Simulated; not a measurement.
Consider the substitution at a C–C bond: `CC(C)(C)C(N)=O` + `[NH2][W](=[O])([OH])=[S]` → `C[O][W]([NH2])(=[O])=[S]` + `CC(C)C(N)=O`.

Calculated with an electronic-structure code (gas phase, PBE0-D4/def2-TZVP geometries, no zero-point term in ΔE). CBS: MP2 limit from def2 TZ/QZ plus the TZ coupled-cluster correction, frozen cores. Functionals use def2-TZVPP. B3LYP here is the variant with VWN-RPA as its local correlation; programs differ in this. def2 core potentials past Kr. For W outer-core shells are correlated without core-valence functions, which leaves a few kJ/mol of doubt a bond. One conformer a species, not always the lowest.

| level | ΔE (kcal/mol) | difference from CCSD(T)/CBS |
| --- | --- | --- |
| LDA (SPW92) | 11.2 | 0.3 |
| PBE-D4 | 9.1 | -1.8 |
| B3LYP-D4 | 7.9 | -3.0 |
| r2SCANh-D4 | 10.0 | -0.9 |
| ωB97X-V | 9.6 | -1.3 |
| PBE-QIDH | 10.3 | -0.6 |
| revPBE | 6.6 | -4.3 |
| BLYP | 5.2 | -5.7 |
| CCSD(T)/def2-SVP | 8.9 | -2.0 |
| CCSD/CBS(def2) | 10.6 | -0.3 |
| CCSD(T)/CBS | 10.9 | 0 |

Largest T1 diagnostic among the species: 0.022, so the coupled-cluster value is less sure than usual.

At CCSD(T), def2-SVP lies −2.0 kcal/mol from the extrapolated value and def2-TZVPP −0.6 kcal/mol. From PBE to PBE0 (25 % exact exchange), in def2-TZVPP and without D4, ΔE moves by +0.8 kcal/mol. Leaving LDA and LC-ωPBE aside and taking each functional with its dispersion term where it has one, the values, not all of them listed here, spread over 3.2 kcal/mol, from BLYP-D4 to ωB97M-V. LDA lies +3.1 kcal/mol from PBE without D4.

CCSD(T)/CBS has its own doubt, a few kJ/mol and more with outer-core shells, so smaller differences from it don't rank the levels.

Wall-clock times of runs on species here (8 to 18 atoms): BLYP-D4/def2-TZVPP single point (4 runs), 1.9 to 8 s each on 2 to 4 threads, plus one NVIDIA H100 GPU for 3 of the runs; PBE0-D4/def2-TZVP vibrational analysis (3 runs), 77 s to 1.7 min each on 2 to 4 threads, plus one NVIDIA H100 GPU for 2 of the runs. They ran on AMD EPYC 7R13 or Arm Neoverse V2. The hosts and some GPUs were shared with other jobs. The program was a development build.
